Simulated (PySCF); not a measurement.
A species of formula C2H12OS2Si3 has this rotational fingerprint, computed with PBE0/pcSseg-1 in PySCF (dipole) on a GFN2-xTB geometry, gas phase:

| Item | Value |
| --- | --- |
| Rotational constants | A = 1414, B = 433.6, C = 363.2 MHz |
| Dipole components | \|μa\| = 0.51 D, \|μb\| = 0.28 D, \|μc\| = 0.24 D |
| Inertial defect | -131.38 u·Å² |
| κ | -0.87 |

Task: Which candidate fits, each taken in the one conformer that was computed?
A. `[CH3:1][S:2][Si@H:3]([O:4][SiH3:5])[S:6][CH2:7][SiH3:8]` with C1–S2–Si3–O4 -41°, S2–Si3–O4–Si5 -75°, S2–Si3–S6–C7 -43°, Si3–S6–C7–Si8 167°
B. `[CH3:1][SiH2:2][CH2:3][S:4][Si@H:5]([OH:6])[S:7][SiH3:8]` with C1–Si2–C3–S4 -63°, Si2–C3–S4–Si5 -90°, C3–S4–Si5–O6 -45°, S4–Si5–O6–H -135°, S4–Si5–S7–Si8 -46°

Result: B. It is C[SiH2]CS[Si@H](O)S[SiH3], an asymmetric top, point group C1. The candidates at the same level (rigid rotor, commonest isotopes):

| SMILES | A (MHz) | B (MHz) | C (MHz) | μa (D) | μb (D) | μc (D) | Δ (u·Å²) | point group | rotor |
| --- | --- | --- | --- | --- | --- | --- | --- | --- | --- |
| C[SiH2]CS[Si@H](O)S[SiH3] | 1414 | 433.6 | 363.2 | 0.51 | 0.28 | 0.24 | -131.38 | C1 | asymmetric top |
| CS[Si@H](O[SiH3])SC[SiH3] | 1232 | 456.8 | 362.2 | 1.09 | 0.55 | 0.06 | -121.01 | C1 | asymmetric top |

`CS[Si@H](O[SiH3])SC[SiH3]` has A 13 % too low. No structure here is proved a minimum.

Timing: of two timed runs behind this (PBE0/pcSseg-1 NMR shielding; inputs of 20 atoms), the shorter took 55 s of wall time and the longer 61 s, on one thread of Arm Neoverse V1. The hosts were shared with other jobs.
